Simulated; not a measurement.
Question: Species: Rf3+. Configuration: [Xe] 4f14 5d10 5f14 6p6 7s1 7p2 (not the ground configuration). All-electron calculation, Dirac Kohn-Sham, AM05, spin-unpolarised, spherical densities, point nucleus; open shells are shared between the two j in proportion to 2j + 1. Program: a radial shooting solver on a logarithmic mesh with Libxc functionals. Some entries of the table are withheld. Estimate them.

orbital      occ.  eigenvalue (eV)  r(max) (bohr)
1s1/2           2        -157727.1       0.006312
2s1/2           2        -30982.11        0.03965
2p1/2           2        -29964.24        0.02711
2p3/2           4        -22762.03        0.03778
3s1/2           2        -8146.159         0.1131
3p1/2           2        -7689.310         0.1038
3p3/2           4        -5977.010         0.1247
3d3/2           4        -5301.034        0.09487
3d5/2           6        -4983.750         0.1002
4s1/2           2        -2252.092         0.2506
4p1/2           2        -2040.431         0.2457
4p3/2           4        -1567.228         0.2847
4d3/2           4              (1)         0.2709
4d5/2           6              (2)         0.2815
4f5/2           6        -741.6490            (3)
4f7/2           8        -718.4531            (4)
5s1/2           2        -568.7448         0.5053
5p1/2           2        -479.6611         0.5141
5p3/2           4        -352.2342         0.5906
5d3/2           4        -225.2725         0.6197
5d5/2           6        -206.7017         0.6429
6p1/2           2              (5)          1.110
6p3/2           4              (6)          1.305
5f5/2           6              (7)         0.7329
5f7/2           8              (8)         0.7480
7s1/2           1         -33.7909          2.325
7p1/2    0.666667         -26.5195          2.632
7p3/2     1.33333         -22.3720          3.044

Answer: 
(1) 4d3/2 eigenvalue (eV): -1246.390
(2) 4d5/2 eigenvalue (eV): -1164.770
(3) 4f5/2 r(max) (bohr): 0.2328
(4) 4f7/2 r(max) (bohr): 0.2373
(5) 6p1/2 eigenvalue (eV): -92.3839
(6) 6p3/2 eigenvalue (eV): -69.1959
(7) 5f5/2 eigenvalue (eV): -63.6175
(8) 5f7/2 eigenvalue (eV): -60.4705

Cost: the run behind this took 0.26 s (wall time) on one thread (processor not recorded).
